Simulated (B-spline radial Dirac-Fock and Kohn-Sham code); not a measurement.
# Core and valence levels of Hs⁸²⁺

System: the Hs⁸²⁺ ion, configuration [Ar] 3d8 (predicted ground configuration); nuclear rms radius 5.9666 fm (A = 269).

The run's input, task.json:

```json
{"items": [{
  "Z": 108,
  "q": 82,
  "cfg": [[1, 0, 2], [2, 0, 2], [2, 1, 6], [3, 0, 2], [3, 1, 6], [3, 2, 8]],
  "A": 269,
  "rrms": 5.9666,
  "do": ["binding"]
}]}
```

Launch: `python xray_run.py task.json out`

The computed values come from a radial atomic solver: Dirac-Fock energy differences between relaxed states, corrected for Breit and QED terms. Correlation and solid-state effects are left out. Energies are counted from the vacuum level.

All terms are in eV, carry their sign (relaxation lowers the binding energy) and add up to the binding energy; ⟨r⟩ is the mean radius of the orbital in the initial state.

```tsv
subshell	−ε (Koopmans)	relaxation	Gaunt	retardation	QED	binding energy	⟨r⟩ (bohr)
1s	181133.5	-64.64	-940.58	89.55	-461.75	179756.1	0.011
2s	41512.3	-20.71	-128.36	10.71	-86.69	41287.2	0.043
2p1/2	40517.3	-26.73	-210.48	15.29	-16.00	40279.3	0.034
2p3/2	31607.2	-18.38	-118.29	30.84	-13.39	31488.0	0.046
3s	15378.3	-3.23	-31.63	3.16	-21.14	15325.5	0.111
3p1/2	14939.2	-4.20	-49.21	3.25	-4.79	14884.2	0.103
3p3/2	12655.8	-2.58	-27.79	7.70	-4.50	12628.7	0.123
3d	11800.5	-3.53	-18.20	2.75	0.14	11781.6	0.110
```

For the deepest level, K (1s), the Breit terms make up -0.473 % of the binding energy, QED -0.257 % and orbital relaxation -0.036 %.

Going to the tabulated ground configuration of the next ion removes an electron from M4,5 (3d), computed at 11781.6 eV. NIST lists 11610 ± 170 eV as the ionisation energy of this species (theoretical), -171.64 eV from the computed value. Where a p, d or f shell is open in either ion the computed value averages over both j values and all terms, while the table refers to the lowest levels; that difference holds spin-orbit splitting (largest in heavy or highly charged ions), term energies where several electrons share open shells, and correlation, and it can reach 10 % or more.
